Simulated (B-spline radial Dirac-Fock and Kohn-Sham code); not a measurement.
# Scattering functions of Gd

System: the Gd atom, [Xe] 4f8 5d1 6s1 (not the ground configuration).

Input file task.json (cfg lists n, l and occupation; rrms is the nuclear radius in fm):

```json
{"items": [{
  "Z": 64,
  "q": 0,
  "cfg": [[1, 0, 2], [2, 0, 2], [2, 1, 6], [3, 0, 2], [3, 1, 6], [3, 2, 10], [4, 0, 2], [4, 1, 6], [4, 2, 10], [4, 3, 8], [5, 0, 2], [5, 1, 6], [5, 2, 1], [6, 0, 1]],
  "A": 158,
  "rrms": 5.1569,
  "do": ["scatter"],
  "s": [0.0, 0.05, 0.06, 0.08, 0.1, 0.12, 0.15, 0.19, 0.24, 0.3, 0.37, 0.46, 0.58, 0.73, 0.91, 1.14, 1.43, 1.79, 2.24, 2.81, 3.52, 4.41, 5.52],
  "pz": [0, 0.1, 0.15, 0.21, 0.31, 0.45, 0.66, 0.95, 1.4, 2.0, 2.9, 4.3, 6.2, 9.1, 13.0, 19.0, 28.0, 41.0, 60.0, 87.0, 130.0],
  "hv_scatter": [1000, 5000, 17479.3, 20000, 30000, 50000, 500000, 1000000]
}]}
```

Launch: `python xray_run.py task.json out`

Model: Dirac-Fock orbitals of the configuration average with a finite nucleus. Program: an atomic code on a B-spline grid. f₀ is the Fourier transform of the spherical electron density, S the Waller-Hartree incoherent function, and s = sin θ/λ.

```
s (Å⁻¹)      f₀       S
      0  64.000   0.000
   0.05  62.626   1.808
   0.06  62.109   2.367
   0.08  60.955   3.468
    0.1  59.709   4.539
   0.12  58.412   5.611
   0.15  56.401   7.241
   0.19  53.630   9.382
   0.24  50.132  11.898
    0.3  46.116  14.687
   0.37  41.911  17.648
   0.46  37.318  20.939
   0.58  32.296  24.579
   0.73  27.255  28.466
   0.91  22.682  32.556
   1.14  18.800  37.092
   1.43  15.815  41.710
   1.79  13.089  45.782
   2.24  10.063  49.264
   2.81   7.242  52.414
   3.52   5.454  55.221
   4.41   4.426  57.658
   5.52   3.447  59.654
```

f₀ starts at the number of electrons, 64, and has fallen to half at s ≈ 0.59 Å⁻¹. The sum of ⟨r²⟩ over the electrons is 83.87 bohr². It fixes the forward electron scattering factor, f_e(0) = (a₀/3)Σ⟨r²⟩ = 14.793 Å.

Values without a named source are computed, but for edge energies of neutral atoms, which are taken from tables.
